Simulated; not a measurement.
Values are calculated unless marked as measured or tabulated.
As, 33 electrons, occupied as [Ar] 3d10 4s2 4p3. Level of theory: non-relativistic Kohn-Sham, PBE, spin-polarised, spherical densities, point nucleus; open shells are filled with parallel spins first (a radial shooting solver on a logarithmic mesh with Libxc functionals).

Normalised radial functions P(r) = r R(r), r in bohr:

r,4s up
0.002008,0.0255
0.002636,0.0328
0.003487,0.0421
0.004577,0.0532
0.006056,0.0669
0.007949,0.0822
0.01052,0.0991
0.01392,0.1156
0.01827,0.1280
0.02417,0.1322
0.03172,0.1212
0.04198,0.0869
0.0551,0.0260
0.0729,-0.0624
0.09646,-0.1583
0.1266,-0.2213
0.1675,-0.2050
0.2199,-0.0786
0.2909,0.1373
0.3819,0.3254
0.5053,0.3528
0.6685,0.1395
0.8775,-0.2273
1.161,-0.5935
1.524,-0.7810
2.016,-0.7358
2.647,-0.5190
3.502,-0.2645
4.634,-0.0944
6.082,-0.0233
8.047,-0.0033

4s up: eigenvalue -14.777 eV, 3 radial nodes at r = 0.0603, 0.245, 0.747 bohr, <r> = 1.98 bohr, 90 % of the charge inside 2.96 bohr.

The run behind this took 0.2 s on one thread of Intel Xeon Platinum 8375C. The host was shared with other jobs, which can slow a run.
